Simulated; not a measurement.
Consider the isomerisation: `CC[SiH]1CO1` → `C1C[SiH2]CO1`.

Isolated molecules relaxed with PBE0-D4/def2-TZVP; ΔE leaves out vibrations. CCSD(T)/CBS adds triple-zeta CCSD(T) − MP2 to the extrapolated MP2 energy (def2 sets, frozen cores). DFT in def2-TZVPP. B3LYP here is the variant with VWN-RPA as its local correlation; programs differ in this. Each species was taken in one conformer, which may not be the lowest.

`CC[SiH]1CO1`:

```xyz
13

C     1.370   -0.720   -1.282
C     0.004   -0.837   -0.604
Si   -0.146    0.229    0.911
C    -1.593    1.230    1.313
O    -0.408    1.857    0.693
H     1.435   -1.373   -2.156
H     2.180   -0.998   -0.604
H     1.559    0.302   -1.619
H    -0.798   -0.554   -1.293
H    -0.188   -1.875   -0.311
H     0.840   -0.120    1.964
H    -1.786    1.597    2.320
H    -2.470    1.261    0.668
```

`C1C[SiH2]CO1`:

Cartesian coordinates in Å:
```
C 0.925 -0.909 -0.382
C 0.030 -0.924 0.861
Si -1.028 0.613 0.591
C 0.043 1.189 -0.873
O 1.234 0.422 -0.745
H 0.414 -1.415 -1.216
H 1.881 -1.411 -0.220
H 0.630 -0.816 1.768
H -0.543 -1.849 0.942
H -2.441 0.327 0.219
H -1.022 1.548 1.748
H 0.325 2.242 -0.857
H -0.448 0.984 -1.836
```

Is it downhill or uphill in electronic energy at CCSD(T)/CBS, and by how much? (An estimate is asked.)

Computed: Uphill: ΔE = +26.6 kJ/mol.

What do these levels give: B3LYP-D4, r2SCAN, HF/def2-SVP, CCSD/def2-SVP, SCS-MP2/def2-TZVPP, CCSD/def2-TZVPP? (An estimate is asked.)

The calculation gave: B3LYP-D4 25.7, r2SCAN 29.9, HF/def2-SVP -11.7, CCSD/def2-SVP -1.7, SCS-MP2/def2-TZVPP 29.2, CCSD/def2-TZVPP 23.0 kJ/mol.

Largest T1 diagnostic among the species: 0.012.

Leaving LDA and LC-ωPBE aside and taking each functional with its dispersion term where it has one, the values, not all of them listed here, spread over 14.6 kJ/mol, from BHLYP-D4 to B97M-V. LDA lies −19.7 kJ/mol from PBE without D4. From r2SCAN to r2SCAN0 (25 % exact exchange), in def2-TZVPP and without D4, ΔE moves by −5.6 kJ/mol. In def2-TZVPP, CCSD(T) changes the Hartree–Fock value by +6.3 kJ/mol (the triples alone add +0.8 kJ/mol) and MP2 changes it by +13.1 kJ/mol.

Wall-clock times of runs on species here (13 atoms): LC-wPBE/def2-TZVPP single point (2 runs), 2.8 to 3 s each; BHLYP-D4/def2-TZVPP single point (2 runs), 2.8 to 3.4 s each; B3LYP-D4/def2-TZVPP single point (2 runs), 4.5 to 5.5 s each; B97M-V/def2-TZVPP single point (2 runs), 6.5 to 9.5 s each; PBE0-D4/def2-TZVP relaxation (2 runs), 34 to 35 s each; CCSD(T)/def2-TZVPP single point (2 runs), 2.9 to 3.6 min each. They ran on 4 threads of Arm Neoverse V1 (where recorded). Some hosts were shared, and the program was a development build.
